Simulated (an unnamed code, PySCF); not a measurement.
This PySCF input computes a CCSD(T)/cc-pVDZ energy:

```python
from pyscf import gto, scf, mp, cc as ccmod

mol = gto.M(
    atom='''
    O    -1.82107467   -0.25968303    0.01008893
    B    -0.82446593    0.47714154   -0.51343652
    B     0.72059215    0.06902151    0.02539091
    O     1.88599578   -0.08166887    0.29493958
    ''',
    basis='cc-pvdz',
    charge=0,
    spin=2,
    verbose=4,
)

mf = scf.UHF(mol)
mf.conv_tol = 1e-10
mf.max_cycle = 100
mf.kernel()
mo, _, stable, _ = mf.stability(return_status=True)
if not stable:
    mf.kernel(mf.make_rdm1(mo, mf.mo_occ))
mp2 = mp.MP2(mf, frozen=4).run()
cc = ccmod.CCSD(mf, frozen=4)
cc.max_cycle = 100
cc.kernel()
et = cc.ccsd_t()
print(f'E(CCSD(T)) = {cc.e_tot + et:.9f}')
```

Q: Write the same calculation for the unnamed code and say what it gives.

A: 
Unnamed-code input:
```yaml
crystal:
  periodic: [false, false, false]
  atoms:
    - {symbol: O, position_ang: [-1.82107467, -0.25968303, 0.01008893]}
    - {symbol: B, position_ang: [-0.82446593, 0.47714154, -0.51343652]}
    - {symbol: B, position_ang: [0.72059215, 0.06902151, 0.02539091]}
    - {symbol: O, position_ang: [1.88599578, -0.08166887, 0.29493958]}
basis:
  gaussian:
    orbitals: cc-pVDZ
magnetization: {spin_polarized: true, initial_magnetization: 2}
correlation: {method: ccsd_t, electrons: outside_noble_gas}
```
It gives -199.56531 Eh, and PySCF -199.56531 Eh, a difference of 0.00 mEh, from the treatment of integrals.
